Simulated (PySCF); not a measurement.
PySCF input for Ga(H)2(OH)(NH3) (GaH₆NO), SMILES N.[OH][GaH2] (of its parts, which are bonded in the computed structure), neutral, multiplicity 1, CAM-B3LYP/def2-TZVPD. The structure is a stationary point at ωB97X-D3(BJ)/def2-SVP.

```python
import numpy as np
from pyscf import gto, scf, dft, lo
from pyscf.data import radii
from pyscf.prop.polarizability import rks as pol

mol = gto.M(
    atom='''
    Ga   -0.43839611    0.28821177    0.00000000
    H    -1.18653756    0.40906691    1.38553242
    H    -1.18653757    0.40906690   -1.38553243
    O     1.33534826    0.78385811   -0.00000000
    H     1.53334932    1.72422206   -0.00000000
    N     0.31616037   -1.68766131    0.00000000
    H     1.31297502   -1.44618381   -0.00000000
    H     0.11056074   -2.24398638   -0.82942309
    H     0.11056074   -2.24398637    0.82942310
    ''',
    basis='def2-TZVPD',
    charge=0,
    spin=0,
    symmetry=True,
    max_memory=1600,
    verbose=4,
)
mf = dft.RKS(mol, xc='cam-b3lyp').density_fit(auxbasis='def2-universal-jkfit')
mf.grids.level = 3
mf.conv_tol = 1e-10
mf.max_cycle = 100
mf.kernel()
mf.analyze()

# [left out here: the lines that compute and print the populations, bond orders and multipoles]
```

Output:

```
PySCF version 2.14.0

[INPUT] verbose = 4
[INPUT] num. atoms = 9
[INPUT] num. electrons = 52
[INPUT] charge = 0
[INPUT] spin (= nelec alpha-beta = 2S) = 0
[INPUT] symmetry True subgroup None
[INPUT] Mole.unit = angstrom
[INPUT] Symbol           X                Y                Z      unit          X                Y                Z       unit  Magmom
[INPUT]  1 Ga    -0.438396110000   0.288211770000   0.000000000000 AA   -0.828448581975   0.544641311176   0.000000000000 Bohr   0.0
[INPUT]  2 H     -1.186537560000   0.409066910000   1.385532420000 AA   -2.242231024910   0.773024426522   2.618276810506 Bohr   0.0
[INPUT]  3 H     -1.186537570000   0.409066900000  -1.385532430000 AA   -2.242231043807   0.773024407625  -2.618276829403 Bohr   0.0
[INPUT]  4 O      1.335348260000   0.783858110000   0.000000000000 AA    2.523442492314   1.481277148419   0.000000000000 Bohr   0.0
[INPUT]  5 H      1.533349320000   1.724222060000   0.000000000000 AA    2.897610268088   3.258307471333   0.000000000000 Bohr   0.0
[INPUT]  6 N      0.316160370000  -1.687661310000   0.000000000000 AA    0.597456510741  -3.189217666925   0.000000000000 Bohr   0.0
[INPUT]  7 H      1.312975020000  -1.446183810000   0.000000000000 AA    2.481163196195  -2.732891326680   0.000000000000 Bohr   0.0
[INPUT]  8 H      0.110560740000  -2.243986380000  -0.829423090000 AA    0.208929518729  -4.240519685454  -1.567382481490 Bohr   0.0
[INPUT]  9 H      0.110560740000  -2.243986370000   0.829423100000 AA    0.208929518729  -4.240519666557   1.567382500388 Bohr   0.0

nuclear repulsion = 211.841482569809
point group symmetry = Cs
symmetry origin: [-1.81704436e-09 -3.99749751e-09  0.00000000e+00]
symmetry axis x: [ 1.00000000e+00 -4.81364815e-09  1.18580660e-09]
symmetry axis y: [-4.81364815e-09 -1.00000000e+00  1.16259866e-10]
symmetry axis z: [-1.18580660e-09  1.16259871e-10  1.00000000e+00]
num. orbitals of irrep A' = 120
num. orbitals of irrep A" = 65
number of shells = 75
number of NR pGTOs = 279
number of NR cGTOs = 185
basis = def2-TZVPD
ecp = {}


[settings echo left out]
init E= -2057.96583675841
HOMO (A") = -0.316617291433483  LUMO (A') = -0.0196664160061384  gap/eV = 8.08044
cycle= 1 E= -2058.44558364817  delta_E= -0.48  |g|= 1.08  |ddm|=  2.1
HOMO (A") = -0.126778000876309  LUMO (A') = 0.00774825923753444  gap/eV = 3.66065
cycle= 2 E= -2058.20987517115  delta_E= 0.236  |g|= 1.62  |ddm|= 1.44
HOMO (A") = -0.311562274030042  LUMO (A') = 0.00297103473274355  gap/eV = 8.55889
cycle= 3 E= -2058.60967326693  delta_E= -0.4  |g|= 0.141  |ddm|= 0.876
HOMO (A") = -0.306084002258385  LUMO (A') = 0.00557794699849576  gap/eV = 8.48075
cycle= 4 E= -2058.61232819943  delta_E= -0.00265  |g|= 0.0685  |ddm|= 0.125
HOMO (A") = -0.311210850633708  LUMO (A') = 0.00724834253649183  gap/eV = 8.66572
cycle= 5 E= -2058.61282025745  delta_E= -0.000492  |g|= 0.00599  |ddm|= 0.0415
HOMO (A") = -0.310728091859971  LUMO (A') = 0.00733044398075743  gap/eV = 8.65481
cycle= 6 E= -2058.61282816091  delta_E= -7.9e-06  |g|= 0.00165  |ddm|= 0.00842
HOMO (A") = -0.310892095981177  LUMO (A') = 0.00724596152097431  gap/eV = 8.65698
cycle= 7 E= -2058.61282876218  delta_E= -6.01e-07  |g|= 0.000792  |ddm|= 0.00255
HOMO (A") = -0.310893365647938  LUMO (A') = 0.00727196734956386  gap/eV = 8.65772
cycle= 8 E= -2058.61282888572  delta_E= -1.24e-07  |g|= 0.000185  |ddm|= 0.000611
HOMO (A") = -0.310886573675443  LUMO (A') = 0.0072708448170928  gap/eV = 8.65750
cycle= 9 E= -2058.61282889438  delta_E= -8.66e-09  |g|= 2.6e-05  |ddm|= 0.000227
HOMO (A") = -0.310884496791711  LUMO (A') = 0.00727021673436144  gap/eV = 8.65743
cycle= 10 E= -2058.61282889472  delta_E= -3.42e-10  |g|= 4.78e-06  |ddm|= 6.53e-05
HOMO (A") = -0.310884649559163  LUMO (A') = 0.00727008003268092  gap/eV = 8.65743
cycle= 11 E= -2058.61282889473  delta_E= -1.05e-11  |g|= 1.25e-06  |ddm|= 9.57e-06
HOMO (A") = -0.310884877798944  LUMO (A') = 0.00727014436755671  gap/eV = 8.65744
Extra cycle  E= -2058.61282889472  delta_E= 9.09e-12  |g|= 1.19e-06  |ddm|= 2.25e-06
converged SCF energy = -2058.61282889472
**** SCF Summaries ****
Total Energy =                       -2058.612828894723862
Nuclear Repulsion Energy =             211.841482569808562
One-electron Energy =                -3289.235984172748431
Two-electron Energy =                 1018.781672708215865
Two-electron Coulomb Energy =         1111.686666113724641
DFT Exchange-Correlation Energy =      -92.904993405508819
HOMO-LUMO gap [eV] =                     8.657439122374317
Wave-function symmetry = A'
occupancy for each irrep:     A'   A"
                              19    7
**** MO energy ****
MO #1 (A' #1), energy= -372.582469441885 occ= 2
MO #2 (A' #2), energy= -45.9403006770267 occ= 2
MO #3 (A' #3), energy= -40.6956049107379 occ= 2
MO #4 (A' #4), energy= -40.6927104296277 occ= 2
MO #5 (A" #1), energy= -40.6926419749105 occ= 2
MO #6 (A' #5), energy= -19.1473402773149 occ= 2
MO #7 (A' #6), energy= -14.4455796608192 occ= 2
[...]
pop of  0 Ga 4px          0.45695
pop of  0 Ga 4py          0.28719
pop of  0 Ga 4pz          0.81108
pop of  0 Ga 5px          0.00746
pop of  0 Ga 5py          0.00337
pop of  0 Ga 5pz          0.00595
pop of  0 Ga 6px          0.00013
pop of  0 Ga 6py          0.00010
pop of  0 Ga 6pz          0.00011
pop of  0 Ga 3dxy         1.99852
pop of  0 Ga 3dyz         1.99886
pop of  0 Ga 3dz^2        1.99758
pop of  0 Ga 3dxz         1.99836
pop of  0 Ga 3dx2-y2      1.99815
pop of  0 Ga 4dxy         0.00174
pop of  0 Ga 4dyz         0.00068
pop of  0 Ga 4dz^2        0.00255
pop of  0 Ga 4dxz         0.00470
pop of  0 Ga 4dx2-y2      0.00300
pop of  0 Ga 5dxy         0.00119
pop of  0 Ga 5dyz         0.00075
pop of  0 Ga 5dz^2        0.00109
pop of  0 Ga 5dxz         0.00311
pop of  0 Ga 5dx2-y2      0.00164
pop of  0 Ga 6dxy         0.00029
pop of  0 Ga 6dyz         0.00026
pop of  0 Ga 6dz^2        0.00024
pop of  0 Ga 6dxz         0.00028
pop of  0 Ga 6dx2-y2      0.00030
pop of  0 Ga 7dxy         0.00016
pop of  0 Ga 7dyz         0.00008
pop of  0 Ga 7dz^2        0.00022
pop of  0 Ga 7dxz         0.00067
pop of  0 Ga 7dx2-y2      0.00025
pop of  0 Ga 4f-3         0.00027
pop of  0 Ga 4f-2         0.00011
pop of  0 Ga 4f-1         0.00009
pop of  0 Ga 4f+0         0.00013
pop of  0 Ga 4f+1         0.00100
pop of  0 Ga 4f+2         0.00066
pop of  0 Ga 4f+3         0.00041
pop of  1 H 1s            1.11947
pop of  1 H 2s            0.00117
pop of  1 H 3s            0.00077
pop of  1 H 2px           0.00061
pop of  1 H 2py           0.00026
pop of  1 H 2pz           0.00115
pop of  1 H 3px           0.00082
pop of  1 H 3py           0.00023
pop of  1 H 3pz           0.00070
pop of  2 H 1s            1.11947
pop of  2 H 2s            0.00117
pop of  2 H 3s            0.00077
pop of  2 H 2px           0.00061
pop of  2 H 2py           0.00026
pop of  2 H 2pz           0.00115
pop of  2 H 3px           0.00082
pop of  2 H 3py           0.00023
pop of  2 H 3pz           0.00070
pop of  3 O 1s            1.99995
pop of  3 O 2s            1.65686
pop of  3 O 3s            0.00340
pop of  3 O 4s            0.00122
pop of  3 O 5s            0.00095
pop of  3 O 6s            0.00027
pop of  3 O 2px           1.69682
pop of  3 O 2py           1.49097
pop of  3 O 2pz           1.91925
pop of  3 O 3px           0.00545
pop of  3 O 3py           0.00248
pop of  3 O 3pz           0.00941
pop of  3 O 4px           0.00048
pop of  3 O 4py           0.00058
pop of  3 O 4pz           0.00056
pop of  3 O 5px           0.00079
pop of  3 O 5py           0.00075
pop of  3 O 5pz           0.00126
pop of  3 O 3dxy          0.00100
pop of  3 O 3dyz          0.00097
pop of  3 O 3dz^2         0.00199
pop of  3 O 3dxz          0.00039
pop of  3 O 3dx2-y2       0.00272
pop of  3 O 4dxy          0.00023
pop of  3 O 4dyz          0.00022
pop of  3 O 4dz^2         0.00052
pop of  3 O 4dxz          0.00005
pop of  3 O 4dx2-y2       0.00017
pop of  3 O 5dxy          0.00022
pop of  3 O 5dyz          0.00008
pop of  3 O 5dz^2         0.00032
pop of  3 O 5dxz          0.00023
pop of  3 O 5dx2-y2       0.00074
pop of  3 O 4f-3          0.00026
pop of  3 O 4f-2          0.00003
pop of  3 O 4f-1          0.00024
pop of  3 O 4f+0          0.00010
pop of  3 O 4f+1          0.00008
pop of  3 O 4f+2          0.00002
pop of  3 O 4f+3          0.00015
pop of  4 H 1s            0.65565
pop of  4 H 2s            0.00566
pop of  4 H 3s            0.00497
pop of  4 H 2px           0.00271
pop of  4 H 2py           0.00140
pop of  4 H 2pz           0.00504
pop of  4 H 3px           0.00062
pop of  4 H 3py           0.00063
pop of  4 H 3pz           0.00134
pop of  5 N 1s            1.99991
pop of  5 N 2s            1.32101
pop of  5 N 3s            0.00105
pop of  5 N 4s            0.00207
pop of  5 N 5s            0.00089
pop of  5 N 6s            0.00013
pop of  5 N 2px           1.38521
pop of  5 N 2py           1.48973
pop of  5 N 2pz           1.26359
pop of  5 N 3px           0.00220
pop of  5 N 3py           0.00284
pop of  5 N 3pz           0.00101
pop of  5 N 4px           0.00037
pop of  5 N 4py           0.00044
pop of  5 N 4pz           0.00022
pop of  5 N 3dxy          0.00071
pop of  5 N 3dyz          0.00201
pop of  5 N 3dz^2         0.00085
pop of  5 N 3dxz          0.00021
pop of  5 N 3dx2-y2       0.00162
pop of  5 N 4dxy          0.00032
pop of  5 N 4dyz          0.00031
pop of  5 N 4dz^2         0.00028
pop of  5 N 4dxz          0.00033
pop of  5 N 4dx2-y2       0.00026
pop of  5 N 5dxy          0.00045
pop of  5 N 5dyz          0.00068
pop of  5 N 5dz^2         0.00053
pop of  5 N 5dxz          0.00042
pop of  5 N 5dx2-y2       0.00052
pop of  5 N 4f-3          0.00013
pop of  5 N 4f-2          0.00007
pop of  5 N 4f-1          0.00081
pop of  5 N 4f+0          0.00002
pop of  5 N 4f+1          0.00027
pop of  5 N 4f+2          0.00003
pop of  5 N 4f+3          0.00030
pop of  6 H 1s            0.71188
pop of  6 H 2s            0.00384
pop of  6 H 3s            0.00382
pop of  6 H 2px           0.00143
pop of  6 H 2py           0.00175
pop of  6 H 2pz           0.00034
pop of  6 H 3px           0.00047
pop of  6 H 3py           0.00087
pop of  6 H 3pz           0.00079
pop of  7 H 1s            0.73442
pop of  7 H 2s            0.00365
pop of  7 H 3s            0.00370
pop of  7 H 2px           0.00076
pop of  7 H 2py           0.00103
pop of  7 H 2pz           0.00090
pop of  7 H 3px           0.00045
pop of  7 H 3py           0.00029
pop of  7 H 3pz           0.00037
pop of  8 H 1s            0.73442
pop of  8 H 2s            0.00365
pop of  8 H 3s            0.00370
pop of  8 H 2px           0.00076
pop of  8 H 2py           0.00103
pop of  8 H 2pz           0.00090
pop of  8 H 3px           0.00045
pop of  8 H 3py           0.00029
pop of  8 H 3pz           0.00037
 [note: PySCF takes these on meta-Lowdin orbitals]
 ** Mulliken atomic charges  **
charge of    0Ga =      0.42865
charge of    1H =     -0.12517
charge of    2H =     -0.12517
charge of    3O =     -0.80216
charge of    4H =      0.32198
charge of    5N =     -0.48179
charge of    6H =      0.27479
charge of    7H =      0.25443
charge of    8H =      0.25443
Dipole moment(X, Y, Z, Debye):  0.47925, -3.48045,  0.00000
Mulliken charges [ 0.3615 -0.1586 -0.1586 -0.5963  0.2387 -0.6225  0.3251  0.3053  0.3053] spin [0. 0. 0. 0. 0. 0. 0. 0. 0.]
lowdin charges [ 0.348  -0.1054 -0.1054 -0.3597 -0.017   0.0243  0.0628  0.0762  0.0762] spin [0. 0. 0. 0. 0. 0. 0. 0. 0.]
meta_lowdin charges [ 0.4286 -0.1252 -0.1252 -0.8022  0.322  -0.4818  0.2748  0.2544  0.2544] spin [0. 0. 0. 0. 0. 0. 0. 0. 0.]
IAO charges [ 0.6087 -0.1903 -0.1903 -0.8443  0.3458 -0.6139  0.3076  0.2883  0.2883] spin [0. 0. 0. 0. 0. 0. 0. 0. 0.]
bond order Ga1-H2: Mayer 0.925, Wiberg (Lowdin) 0.850
bond order Ga1-H3: Mayer 0.925, Wiberg (Lowdin) 0.850
bond order H2-H3: Mayer 0.044, Wiberg (Lowdin) 0.116
bond order Ga1-O4: Mayer 0.907, Wiberg (Lowdin) 1.379
bond order H2-O4: Mayer 0.018, Wiberg (Lowdin) 0.143
bond order H3-O4: Mayer 0.018, Wiberg (Lowdin) 0.143
bond order Ga1-H5: Mayer 0.016, Wiberg (Lowdin) 0.141
bond order O4-H5: Mayer 0.975, Wiberg (Lowdin) 1.359
bond order Ga1-N6: Mayer 0.521, Wiberg (Lowdin) 0.699
bond order O4-N6: Mayer 0.015, Wiberg (Lowdin) 0.228
bond order O4-H7: Mayer 0.014, Wiberg (Lowdin) 0.113
bond order N6-H7: Mayer 0.901, Wiberg (Lowdin) 0.993
bond order N6-H8: Mayer 0.915, Wiberg (Lowdin) 1.035
bond order H7-H8: Mayer 0.022, Wiberg (Lowdin) 0.108
bond order N6-H9: Mayer 0.915, Wiberg (Lowdin) 1.035
bond order H7-H9: Mayer 0.022, Wiberg (Lowdin) 0.108
bond order H8-H9: Mayer 0.020, Wiberg (Lowdin) 0.113
dipole / D [ 0.4793 -3.4805  0.    ] traceless quadrupole (Buckingham) / D A [[-8.7174 -0.3028  0.    ]
 [-0.3028 15.2301 -0.    ]
 [ 0.     -0.     -6.5127]]
ESP charges [ 0.6854 -0.2621 -0.2621 -0.8545  0.3992 -0.6134  0.3288  0.2894  0.2894]
Isotropic polarizability 49.0329645005
Polarizability anisotropy 0.478037695722
 [note: PySCF takes this from the diagonal elements only; the xy element, -0.82 bohr^3, is left out, so the full anisotropy is larger]
```

Self-consistency was reached.

Cost: about 100 core-seconds (a rough figure).
